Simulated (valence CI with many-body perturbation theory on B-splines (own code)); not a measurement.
## Which ion has this spectrum?

A relativistic CI+MBPT calculation for an atom or ion with 39 electrons gives these levels (cm⁻¹):

```tsv
J	Parity	E	g
3/2	even	0	0.73
5/2	even	280131	1.06
3/2	even	301890	1.17
7/2	even	320747	1.04
9/2	even	321165	1.03
1/2	even	322919	1.81
5/2	even	410541	1.23
7/2	even	594595	1.13
9/2	even	614274	1.13
3/2	even	630152	1.11
1/2	even	641798	1.52
5/2	even	644875	1.31
11/2	even	651067	1.08
5/2	even	680780	1.09
```

The energies are calculated, and their last digits are not significant.

Task: Which is it?
A. At46+
B. Bi44+
C. Fr48+
D. Ra49+

Result: A. At46+, ground level (4d3/2^3) J=3/2.

Cost: the calculation behind this took 33 s (wall time) on one thread of Intel Xeon at 2.3 GHz. The host was shared with other jobs.
